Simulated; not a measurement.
The curium ion Cm3+, configuration [Rn] 5f7.

Method: non-relativistic Kohn-Sham, BLYP, spin-unpolarised, spherical densities, point nucleus; relativity is left out, which matters for an element this heavy; computed with a radial shooting solver on a logarithmic mesh with Libxc functionals.

Energy parts (hartree):
total: -28396.5666
kinetic: 28392.0104
electron-nucleus: -67278.5957
Hartree: 10956.9951
exchange-correlation: -466.9764

Orbitals (lengths in bohr, moments of r in powers of bohr; r(90%) holds 90 % of the orbital's charge):
orbital  occ.  eigenvalue (hartree)  r(90%)      <r^2>
1s          2             -4034.326  0.0280  0.0003312
2s          2             -706.5606   0.101   0.005069
2p          6             -684.6642  0.0893   0.003717
3s          2             -181.2137   0.237    0.03035
3p          6             -170.3975   0.230    0.02762
3d         10             -150.1788   0.206    0.02081
4s          2             -47.38244   0.491     0.1344
4p          6             -42.31259   0.495     0.1342
4d         10             -32.83620   0.499     0.1318
4f         14             -19.64340   0.495     0.1208
5s          2             -11.06801   0.992     0.5544
5p          6              -9.04898    1.04     0.6004
5d         10              -5.48919    1.17     0.7341
5f          7              -1.37999    1.74      1.466
6s          2              -2.28008    2.22      2.734
6p          6              -1.70821    2.50      3.407

The highest occupied level is 5f at -37.552 eV. Summed over all electrons, <r^2> = 52.77 bohr^2, which gives a Langevin (diamagnetic) susceptibility term of -41.8 x 10^-6 cm^3/mol.

The run behind this took 0.11 s of wall time on one thread (processor not recorded).
